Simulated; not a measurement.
Reactions of `[CH3][Zn][CH2]Cl`.

Isolated molecules relaxed with PBE0-D4/def2-TZVP; ΔE leaves out vibrations. CBS: MP2 limit from def2 TZ/QZ plus the TZ coupled-cluster correction, frozen cores. This one scheme is used for every species. Functionals use def2-TZVPP. B3LYP here is the variant with VWN-RPA as its local correlation; programs differ in this. Elements past krypton have def2 core potentials. For Te outer-core shells are correlated without core-valence functions, which leaves a few kJ/mol of doubt a bond. Scalar relativity is left out up to krypton. Each species was taken in one conformer, which may not be the lowest.

| reaction | B3LYP-D4 (kJ/mol) | ωB97X-V (kJ/mol) | r2SCAN-D4 (kJ/mol) |
| --- | --- | --- | --- |
| `[CH3][Zn][CH2]Cl` + H₂O → `[CH3][Zn][CH2]O` + HCl | 51 | 52 | 52 |
| `[CH3][Zn][CH2]Cl` + `BCl` → `ClBCCl` + `[CH3][ZnH]` | -25 | -23 | -27 |
| `[CH3][Zn][CH2]Cl` + `C#N` → `CC#N` + `Cl[CH2][ZnH]` | -13 | -13 | -13 |
| `[CH3][Zn][CH2]Cl` + `CS[Si](F)(F)F` → `[CH3][Zn][S][Si](F)(F)F` + `CCCl` | -160 | -164 | -166 |
| `[CH3][Zn][CH2]Cl` + `N=CO` → `[CH3][Zn][O]C=N` + `CCl` | -69 | -67 | -68 |
| `[CH3][Zn][CH2]Cl` + `C=NCF` → `C/C=N/CF` + `Cl[CH2][ZnH]` | 16 | 15 | 18 |
| `[CH3][Zn][CH2]Cl` + `CB(N)[TeH]` → `[CH3][Zn][TeH]` + `CB(N)CCl` | -100 | -99 | -97 |
| `[CH3][Zn][CH2]Cl` + `CN([SiH3])[SiH3]` → `[CH3][Zn][N]([SiH3])[SiH3]` + `CCCl` | -114 | -116 | -121 |
| `[CH3][Zn][CH2]Cl` + `NC=O` → `NC(=O)CCl` + `[CH3][ZnH]` | -4 | -7 | -6 |
| `[CH3][Zn][CH2]Cl` + `CC(C)CS` → `[CH3][Zn][CH2]S` + `CC(C)CCl` | -5 | -5 | -7 |

(1) Give the CCSD(T)/CBS values in the same order. (An estimate is asked.)

Largest T1 diagnostic: 0.016, for `[CH3][Zn][O]C=N`.

Results:

(1) Computed: 60, -18, -1, -167, -69, 22, -98, -123, 1, -6 kJ/mol.

Wall-clock times of runs on species here (2 to 15 atoms): PBE0-D4/def2-TZVPP single point (28 runs), 0.2 to 17 s each on 2 to 4 threads, plus one NVIDIA H100 GPU for 3 of the runs; PBE0-D4/def2-TZVP vibrational analysis (22 runs), 0.8 s to 5 min each on 2 to 4 threads, plus one NVIDIA H100 GPU for 2 of the runs. They ran on various AMD EPYC, Arm Neoverse and Intel Xeon processors (where recorded). Some hosts and some GPUs were shared, so the times are rough. The program was a development build.
